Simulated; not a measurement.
All-electron atom: Po III in [Hg] 6p2 (the NIST ground configuration). All-electron calculation, scalar-relativistic Kohn-Sham, PBE, spin-polarised, spherical densities, finite nucleus; open shells are filled with parallel spins first (spin-orbit coupling, left out, can overturn this in heavy ions); Fermi nuclear charge, rms radius 5.5628 fm. Program: a radial shooting solver on a logarithmic mesh with Libxc functionals.

Radial electron density D(r) = 4 pi r^2 rho(r):

```
   r/bohr * D(r) (the largest magnitude, 161, reaches the edge; | marks zero)
 0.001712 |         *
 0.001993 |           *
  0.00232 |             *
 0.002701 |                *
 0.003119 |                   *
 0.003632 |                      *
 0.004228 |                          *
 0.004922 |                             *
  0.00573 |                                 *
  0.00667 |                                    *
 0.007765 |                                      *
 0.008968 |                                       *
  0.01044 |                                       *
  0.01215 |                                       *
  0.01415 |                                     *
  0.01647 |                                    *
  0.01918 |                                   *
  0.02232 |                                   *
  0.02578 |                                      *
  0.03001 |                                          *
  0.03494 |                                               *
  0.04068 |                                                    *
  0.04736 |                                                      *
  0.05513 |                                                     *
  0.06418 |                                                *
  0.07412 |                                            *
  0.08629 |                                          *
   0.1005 |                                            *
   0.1169 |                                                 *
   0.1361 |                                                   *
   0.1585 |                                               *
   0.1845 |                                      *
   0.2131 |                               *
   0.2481 |                             *
   0.2888 |                                *
   0.3362 |                                  *
   0.3914 |                                *
   0.4556 |                        *
   0.5304 |                *
   0.6126 |            *
   0.7131 |         *
   0.8302 |        *
   0.9665 |       *
    1.125 |     *
     1.31 |   *
    1.525 |  *
    1.761 | *
     2.05 |*
    2.387 |*
    2.779 *
    3.235 *
    3.766 *
    4.384 *
    5.063 *
    5.894 *
    6.861 *
```

D(r) has 4 maxima, at r = 0.0101, 0.0481, 0.133, 0.339 bohr, and minima at 0.0200, 0.0856, 0.240 bohr, inside which lie 1.88, 10.99, 29.99 electrons.

The calculation behind this took 0.28 s of wall time on one thread (processor not recorded).
